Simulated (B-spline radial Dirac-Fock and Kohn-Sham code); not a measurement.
# Cross section and asymmetry of the 6p1/2 subshell of Lr³⁺

System: lawrencium as Lr³⁺ in the configuration [Rn] 5f14. The computed 6p1/2 threshold is 76.61 eV; without correlation, outer thresholds are uncertain by 1 to 2 eV.

Method: independent-particle photoionisation in a Dirac-Hartree-Slater potential with a Latter tail, all multipoles, thresholds from Dirac-Fock ΔSCF. Computed with an atomic code on a B-spline grid. Interchannel coupling and autoionising resonances are not included, so magnitudes near threshold are approximate.

```tsv
kinetic energy (eV)	σ (Mb)	β
1.5	1.77	1.88
1.9	1.75	1.89
2.3	1.72	1.90
2.9	1.68	1.90
3.7	1.63	1.91
4.6	1.57	1.91
5.7	1.50	1.92
7.2	1.42	1.92
9.0	1.33	1.92
11.2	1.23	1.92
14.0	1.11	1.91
17.5	0.990	1.91
21.9	0.860	1.89
27.4	0.727	1.87
34.2	0.597	1.84
42.8	0.475	1.79
53.5	0.365	1.73
66.9	0.271	1.65
83.7	0.193	1.54
104.7	0.133	1.40
130.9	0.0895	1.23
163.6	0.0589	1.04
204.6	0.0383	0.82
255.8	0.0244	0.57
319.9	0.0155	0.30
400.0	0.00999	0.09
```

The cross section shows no minimum in this range. It is largest at the lowest energy, 1.77 Mb. β ranges from 0.09 (at 400.0 eV) to 1.92.
